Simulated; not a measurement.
Polarisabilities and homonuclear dispersion coefficients (atomic units). Code: a radial shooting solver on a logarithmic mesh with Libxc functionals. Model: non-relativistic Kohn-Sham, LDA (Slater exchange, Perdew-Wang correlation), spin-polarised, spherical densities, point nucleus; open shells are filled with parallel spins first (spin-orbit coupling, left out, can overturn this in heavy ions). Response by self-consistent Sternheimer equations with the Hartree and adiabatic LDA kernel. For heavy and open-shell atoms this level of theory can miss by tens of per cent. "Uncoupled" leaves out the induced potential. Quadrupole and octupole values are given only where no p, d or f shell is open.

| species | configuration | alpha1 (bohr^3) | alpha1, uncoupled | C6 | recommended alpha1 |
|---|---|---|---|---|---|
| Sm | [Xe] 4f6 6s2 | 212.9 | 412.0 | 3623 | 192 +/- 20 |
| Bk | [Rn] 5f9 7s2 | 231.4 | 452.5 | 4160 | 125 +/- 25 |
| Es+ | [Rn] 5f11 7s1 | 103.9 | 141.8 | 1007 | - |
| W+ | [Xe] 4f14 5d4 6s1 | 41.79 | 68.26 | 348.6 | - |
| Bh+ | [Rn] 5f14 6d4 7s2 | 60.48 | 125.7 | 672.6 | - |
| Pd2+ | [Kr] 4d8 | 6.596 | 9.835 | 34.50 | - |
| Os | [Xe] 4f14 5d6 6s2 | 74.70 | 151.2 | 866.5 | 57 +/- 3 |
| Sg | [Rn] 5f14 6d4 7s2 | 117.2 | 241.9 | 1680 | 40 +/- 4 |
| Lu | [Xe] 4f14 5d1 6s2 | 138.1 | 283.0 | 1983 | 137 +/- 7 |

Recommended values: Schwerdtfeger and Nagle, table of static dipole polarisabilities (2023 update), measured or computed.

Beside tabulated values, note that relativity, absent from the non-relativistic runs, is large for the heavy elements.

Cost: 9 timed runs behind this needed 1.1 to 2.9 s of wall time each (median 2.2 s), on one thread (processor not recorded).
